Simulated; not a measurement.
`[SiH3][O][Zn][Cl]` + `CCCCBr` → `[SiH3]CCBr` + `CC[O][Zn][Cl]`  (formal exchange of groups at the Si–O bond)

Calculated with an electronic-structure code (gas phase, PBE0-D4/def2-TZVP geometries, no zero-point term in ΔE). CCSD(T)/CBS is the MP2 limit (def2-TZVPP, def2-QZVPP) plus CCSD(T) − MP2 in def2-TZVPP, frozen cores. DFT in def2-TZVPP. HSE06 is defined as in plane-wave codes. For Br outer-core shells are correlated without core-valence functions, which leaves a few kJ/mol of doubt a bond. Scalar relativity is left out up to krypton. One conformer a species, not always the lowest.

CCSD(T)/CBS gives +171.0 kJ/mol.

Another level gave +163.0 kJ/mol. Which?
A. ωB97X-V/def2-TZVPP
B. SCS-MP2/def2-TZVPP
C. HSE06-D4/def2-TZVPP
D. BHLYP/def2-TZVPP

A. ωB97X-V 163.0, HSE06-D4 155.5, BHLYP 170.9, SCS-MP2/def2-TZVPP 175.7 kJ/mol.

Largest T1 diagnostic among the species: 0.015.

At CCSD(T), def2-SVP lies −8.6 kJ/mol from the extrapolated value and def2-TZVPP −1.7 kJ/mol. From r2SCAN to r2SCAN0 (25 % exact exchange), in def2-TZVPP and without D4, ΔE moves by +7.8 kJ/mol. In def2-TZVPP, CCSD(T) changes the Hartree–Fock value by −12.7 kJ/mol (the triples alone add −3.1 kJ/mol) and MP2 by −5.7 kJ/mol.

Wall times of runs on species here: PBE0-D4/def2-TZVP vibrational analysis (4 runs), 87 s to 3.3 min each. They ran on 2 to 4 threads of various AMD EPYC and Arm Neoverse processors, plus one NVIDIA H100 GPU for one of the runs. Shared hosts and GPUs; development build.
